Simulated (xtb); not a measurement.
The aim was a calculation of H$_{2}$BO$_{2}$, charge +1, singlet, geometry from GFN2-xTB (a state made from the parent by changing its charge), atoms displaced at random by about 0.06 Å a coordinate with GFN2-xTB (xtb).

xtb was given this input:
```
$ xtb mol.xyz --gfn 2 --chrg 1 --uhf 0 --ohess --iterations 3 --json

# file mol.xyz
5

O      1.17083704     0.11737135    -0.37683669
B     -0.13973760    -0.03268546    -0.07880039
O     -1.19666104    -0.00159073     0.47182669
H      1.91677575     0.02633625    -0.78893203
H     -1.99407566    -0.22080539     0.77897784
```

What the program printed (banner, timings and long lists left out):

```
          :  -> SCF convergence          0.1000000E-05 Eh   :
          :  -> wf. convergence          0.1000000E-03 e    :
          :  Broyden damping             0.4000000          :
          :  net charge                          1          :
          :  unpaired electrons                  0          :
          ...................................................

 iter      E             dE          RMSdq      gap      omega  full diag
   1    -10.0945270 -0.100945E+02  0.104E+01    8.23       0.0  T
   2    -10.1055477 -0.110207E-01  0.600E+00    8.35       1.0  T
   3    -10.0976594  0.788822E-02  0.184E+00    7.77       1.0  T

   *** convergence criteria cannot be satisfied within 3 iterations ***

         #    Occupation            Energy/Eh            Energy/eV
      -------------------------------------------------------------
         1        2.0000           -1.0072478             -27.4086
         2        2.0000           -0.9688993             -26.3651
         3        2.0000           -0.9225587             -25.1041
         4        2.0000           -0.8736094             -23.7721
         5        2.0000           -0.8395506             -22.8453
         6        2.0000           -0.8380076             -22.8033
         7        2.0000           -0.7492432             -20.3879
ERROR STOP

Error termination. Backtrace:
         8        2.0000           -0.7438977             -20.2425 (HOMO)
         9                         -0.4584073             -12.4739 (LUMO)
        10                         -0.4392668             -11.9531
        11                         -0.2938032              -7.9948
        12                          0.0167009               0.4545
        13                          0.3616595               9.8413
        14                          1.0427737              28.3753
      -------------------------------------------------------------
                  HL-Gap            0.2854904 Eh            7.7686 eV
             Fermi-level           -0.6011525 Eh          -16.3582 eV

########################################################################
[ERROR] Program stopped due to fatal error
-3- Single point calculation terminated
-2- xtb_calculator_singlepoint: Electronic structure method terminated
-1- scf: Self consistent charge iterator did not converge
########################################################################

abnormal termination of xtb
```

Diagnose this run.

--iterations 3 is too few SCF cycles. The run doesn't converge: `-1- scf: Self consistent charge iterator did not converge`. Mend: leave the default.
```diff
-$ xtb mol.xyz --gfn 2 --chrg 1 --uhf 0 --ohess --iterations 3 --json
+$ xtb mol.xyz --gfn 2 --chrg 1 --uhf 0 --ohess --json
```
The mended run converges to -10.00488 Eh.
